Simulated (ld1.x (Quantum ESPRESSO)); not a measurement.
## LDA (PZ) ultrasoft dataset for C (Z = 6), scalar-relativistic all-electron reference.

- Element: C (Z = 6)
- Generator: ld1.x (Quantum ESPRESSO) 7.5
- Type: ultrasoft
- Functional: LDA (PZ)
- Relativity: scalar-relativistic
- Frozen core: [He]
- Valence charge: 4
- Reference configuration: 2s2 2p2
- Partial waves: 2s (bound): rcut 0.75, rcutus 0.95 bohr; 2s channel at 3.75 Ry: rcut 0.75, rcutus 0.95 bohr; 2p (bound): rcut 2.50, rcutus 3.05 bohr; 2p channel at 0.2 Ry: rcut 2.50, rcutus 3.05 bohr; 3d channel at 0.2 Ry: rcut 2.35, rcutus 2.85 bohr; 3d channel at 2.3 Ry: rcut 2.35, rcutus 2.85 bohr
- Local potential: all-electron potential smoothed inside 0.70 bohr (lloc = -2)
- Core correction: a·sin(br)/r model core inside 0.70 bohr
- Augmentation charge: PSQ, radius 0.65 bohr

All-electron outer shells of the reference configuration (LDA (PZ), scalar-relativistic, ld1.x):

| shell | level (eV) | outermost node (bohr) | outermost maximum (bohr) |
| --- | --- | --- | --- |
| 1s | -270.81 | – | 0.18 |
| 2s | -13.64 | 0.38 | 1.22 |
| 2p | -5.42 | – | 1.19 |

Problem. Does the generator finish with these settings?

Solution. Yes, a potential is produced and its reference levels are reproduced.

Problem. Is the overlap operator S = 1 + Σ q|β⟩⟨β| positive definite (Bessel basis up to 400 Ry)?

Solution. No: its lowest eigenvalue is -2.830, in the p channel, so the generalised eigenproblem breaks down once the basis is large enough.

Its largest configuration-test error is +91 meV (2s0 2p4). 3 of 9 tests not solved or not reliable. Not counted: 2s2 2p1 (solver errors, printed error -6.2 eV); 2s2 2p1.5 (solver errors, printed error -15.1 eV); 2s2 2p1 (spin-polarised) (solver errors, printed error -94.4 eV).

The ghost test of this file was not conclusive. Its overlap operator is not positive definite in a basis up to 400 Ry (lowest eigenvalue p -2.83), so the file is unfit for use: the generalised eigenproblem breaks down once the basis is large enough, and its test numbers describe a broken file.

Cost: the run behind this took 1.4 s (wall time) on one thread (processor not recorded).
